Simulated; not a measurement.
Program: an electronic-structure code.

Input file:

```yaml
crystal:
  lattice:
    - [0.0, 5.43, 5.43]
    - [5.43, 0.0, 5.43]
    - [5.43, 5.43, 0.0]
  atoms:
    - { symbol: Si, position: [0.00284585, -0.00247268, -0.00303508] }
    - { symbol: Si, position: [0.13091879, 0.12379804, 0.12283424] }
    - { symbol: Si, position: [0.00306641, -0.00256721, 0.50296663] }
    - { symbol: Si, position: [0.12496324, 0.12669484, 0.62443834] }
    - { symbol: Si, position: [0.00370177, 0.50371589, -0.00354324] }
    - { symbol: Si, position: [0.12508893, 0.62518583, 0.12618884] }
    - { symbol: Si, position: [0.00031305, 0.50039029, 0.49981179] }
    - { symbol: Si, position: [0.12498586, 0.62510993, 0.6239906] }
    - { symbol: Si, position: [0.49962224, -0.00048513, 0.00027029] }
    - { symbol: Si, position: [0.62276533, 0.12282929, 0.12251557] }
    - { symbol: Si, position: [0.4973402, -0.00258696, 0.50266153] }
    - { symbol: Si, position: [0.62298941, 0.12308777, 0.63155837] }
    - { symbol: Si, position: [0.49745083, 0.50289356, -0.00303824] }
    - { symbol: Si, position: [0.62377909, 0.63081565, 0.12291329] }
    - { symbol: Si, position: [0.49732774, 0.50314152, 0.50302719] }
    - { symbol: Si, position: [0.62662644, 0.62505907, 0.62443762] }
    - { symbol: Si, position: [0.74976291, 0.24967099, 0.25023175] }
basis:
  ecutwfc: 420.0
kpoints:
  mp_grid: { grid: [2, 2, 2] }
hamiltonian:
  xc: pbesol
  pseudopotentials: { kind: paw, paw: { folder: soft_1 } }
scf:
  occupations: { method: gaussian, width: 0.02 }
  lower_state_search: "off"
  max_iter: 65
neb:
  images: 7
  f_tol: 0.05
  initial_path: idpp
  max_iterations: 8
  final_atoms:
    - { symbol: Si, position: [0.00284585, -0.00247268, -0.00303508] }
    - { symbol: Si, position: [0.13091879, 0.12379804, 0.12283424] }
    - { symbol: Si, position: [0.00306641, -0.00256721, 0.50296663] }
    - { symbol: Si, position: [0.12496324, 0.12669484, 0.62443834] }
    - { symbol: Si, position: [0.00370177, 0.50371589, -0.00354324] }
    - { symbol: Si, position: [0.12508893, 0.62518583, 0.12618884] }
    - { symbol: Si, position: [0.00031305, 0.50039029, 0.49981179] }
    - { symbol: Si, position: [0.12498586, 0.62510993, 0.6239906] }
    - { symbol: Si, position: [0.49962224, -0.00048513, 0.00027029] }
    - { symbol: Si, position: [0.62276533, 0.12282929, 0.12251557] }
    - { symbol: Si, position: [0.4973402, -0.00258696, 0.50266153] }
    - { symbol: Si, position: [0.62298941, 0.12308777, 0.63155837] }
    - { symbol: Si, position: [0.49745083, 0.50289356, -0.00303824] }
    - { symbol: Si, position: [0.62377909, 0.63081565, 0.12291329] }
    - { symbol: Si, position: [0.49732774, 0.50314152, 0.50302719] }
    - { symbol: Si, position: [0.62662644, 0.62505907, 0.62443762] }
    - { symbol: Si, position: [0.74976291, 0.24967099, 0.25023175] }
  order_check: true
```

Run as:

```bash
$ dft run input.yaml --threads 1 --pin off --max-ram 3072MiB --backend cpu --events-out ev --progress --plain --runs-dir out
```

Does this input run?

The input was rejected before any iteration.

```
Error: invalid value for `neb.final_atoms`: is identical to crystal.atoms — the two endpoints must differ for a path to exist
```

Time and hardware: the PBEsol path search behind this (17 atoms in its input) lasted 0.03 s of wall time on one thread of Intel Xeon Platinum 8259CL (Skylake/Cascade Lake). The host was shared, so the time is rough. The program was a development build.
